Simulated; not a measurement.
**Molecular dynamics of LiBe$_{12}$**

Input file:

```yaml
accuracy: low
crystal:
  lattice:
    - [4.58, 0.0, 0.0]
    - [2.29, 3.966396, 0.0]
    - [0.0, 0.0, 15.58843]
  atoms:
    - { symbol: Be, position: [0.0, 0.0, 0.0641501] }
    - { symbol: Be, position: [0.5, 0.0, 0.0641501] }
    - { symbol: Be, position: [0.0, 0.5, 0.0641501] }
    - { symbol: Be, position: [0.5, 0.5, 0.0641501] }
    - { symbol: Be, position: [-0.16682953, 0.33322761, 0.17639664] }
    - { symbol: Be, position: [0.33521236, 0.33028805, 0.17836622] }
    - { symbol: Be, position: [-0.16977427, 0.83519578, 0.17834485] }
    - { symbol: Be, position: [0.33471518, 0.83461913, 0.17851461] }
    - { symbol: Be, position: [-5.298e-05, -0.00031026, 0.28987544] }
    - { symbol: Be, position: [0.49977461, -0.00013744, 0.29816312] }
    - { symbol: Be, position: [0.00036348, 0.50042799, 0.28874015] }
    - { symbol: Be, position: [0.49977137, 0.49993792, 0.29005912] }
    - { symbol: Li, position: [0.84389645, 0.3398911, 0.41882797] }
basis:
  ecutwfc: 420.0
kpoints:
  mp_grid: { grid: [3, 3, 1] }
hamiltonian:
  xc: pbe
scf:
  occupations: { method: fermi_dirac, width: 0.05 }
  lower_state_search: "off"
md:
  timestep: 1
  n_steps: 300
  ensemble: nvt_nose_hoover
  temperature: 700.0
  initial_velocities: maxwell_boltzmann
  seed: 334738
  nose_hoover: { tau: 50.0, chain_length: 1 }
  constraints: [{ sites: [0, 1, 2, 3] }]
```

Launched with:

```bash
$ dft run input.yaml --threads 1 --pin off --max-ram 3072MiB --backend cpu --events-out ev --progress --plain --runs-dir out
```

It starts from a relaxed structure.

Output, in part (step lines):

```
md step     0: t =     0.00 fs  T =   700.0 K  F+E_penalty+E_count = -1314.19908466 eV  E_kin = 0.814338 eV  conserved = -1313.38474667 eV  (12 SCF iters)
md step     1: t =     1.00 fs  T =   694.3 K  F+E_penalty+E_count = -1314.19245127 eV  E_kin = 0.807721 eV  conserved = -1313.38473101 eV  (6 SCF iters)
md step     2: t =     2.00 fs  T =   677.7 K  F+E_penalty+E_count = -1314.17312144 eV  E_kin = 0.788443 eV  conserved = -1313.38468652 eV  (6 SCF iters)
md step     3: t =     3.00 fs  T =   650.9 K  F+E_penalty+E_count = -1314.14179267 eV  E_kin = 0.757213 eV  conserved = -1313.38461471 eV  (6 SCF iters)
md step     4: t =     4.00 fs  T =   614.8 K  F+E_penalty+E_count = -1314.09959790 eV  E_kin = 0.715184 eV  conserved = -1313.38451775 eV  (6 SCF iters)
md step     5: t =     5.00 fs  T =   570.7 K  F+E_penalty+E_count = -1314.04806862 eV  E_kin = 0.663904 eV  conserved = -1313.38439918 eV  (4 SCF iters)
md step     6: t =     6.00 fs  T =   520.3 K  F+E_penalty+E_count = -1313.98907806 eV  E_kin = 0.605264 eV  conserved = -1313.38426365 eV  (2 SCF iters)
md step     7: t =     7.00 fs  T =   465.4 K  F+E_penalty+E_count = -1313.92476532 eV  E_kin = 0.541410 eV  conserved = -1313.38411671 eV  (3 SCF iters)
[... lines left out ...]
md step   298: t =   298.00 fs  T =   266.2 K  F+E_penalty+E_count = -1313.68277938 eV  E_kin = 0.309716 eV  conserved = -1313.38375458 eV  (2 SCF iters)
md step   299: t =   299.00 fs  T =   268.1 K  F+E_penalty+E_count = -1313.68750075 eV  E_kin = 0.311911 eV  conserved = -1313.38376372 eV  (3 SCF iters)
md step   300: t =   300.00 fs  T =   272.1 K  F+E_penalty+E_count = -1313.69450494 eV  E_kin = 0.316512 eV  conserved = -1313.38377626 eV  (6 SCF iters)
```

The steps, from the saved trajectory:

```
time (fs)  T (K)  potential energy less start (eV)  conserved less start (meV/atom)
      0.0    700                             0.000                             0.00
     10.0    294                             0.476                             0.08
     20.0    103                             0.704                             0.10
     30.0    469                             0.315                             0.04
     40.0    557                             0.303                             0.06
     50.0    428                             0.543                             0.09
     60.0    372                             0.696                             0.09
     70.0    425                             0.733                             0.12
     80.0    793                             0.481                             0.08
     90.0    833                             0.684                             0.10
    100.0    491                             1.258                             0.21
    110.0   1017                             0.845                             0.11
    120.0   1217                             0.916                             0.16
    130.0   1054                             1.314                             0.20
    140.0   1039                             1.482                             0.22
    150.0   1158                             1.439                             0.22
    160.0   1408                             1.185                             0.17
    170.0    978                             1.620                             0.25
    180.0   1080                             1.408                             0.20
    190.0   1237                             1.038                             0.16
    200.0    953                             1.134                             0.18
    210.0    862                             1.012                             0.14
    220.0    664                             1.032                             0.15
    230.0    728                             0.779                             0.12
    240.0    783                             0.497                             0.09
    250.0    501                             0.639                             0.10
    260.0    380                             0.677                             0.11
    270.0    512                             0.424                             0.06
    280.0    490                             0.352                             0.06
    290.0    334                             0.466                             0.07
    300.0    272                             0.505                             0.07
```

All steps were run. The conserved energy stayed within 0.29 meV per atom of its start (net change 0.075 meV per atom), so the integration is sound. The mean temperature of the second half is 11 % above the set value. A run of 0.3 ps of so small a system gives no equilibrium averages. Limits of this set-up: coarse k mesh, thin slab, slab without dipole correction, low accuracy level.

Mean squared displacements from the first frame to the last: Be 0.02 Å², Li 11.40 Å².

Last frame:

```xyz
13
Lattice="4.5800 0.0000 0.0000 2.2900 3.9664 0.0000 0.0000 0.0000 15.5884" Properties=species:S:1:pos:R:3
Be 0.000 0.000 1.000
Be 2.290 0.000 1.000
Be 1.145 1.983 1.000
Be 3.435 1.983 1.000
Be -0.056 1.228 2.677
Be 2.389 1.355 2.853
Be 1.079 3.184 2.716
Be 3.471 3.408 2.874
Be -0.104 -0.114 4.490
Be 2.342 0.036 4.519
Be 1.007 1.813 4.286
Be 3.382 1.966 4.607
Li 3.403 -1.791 6.557
```

Time of the run: 11 min on 1 thread of Arm Neoverse V1 (shared host), peak memory 0.41 GiB.
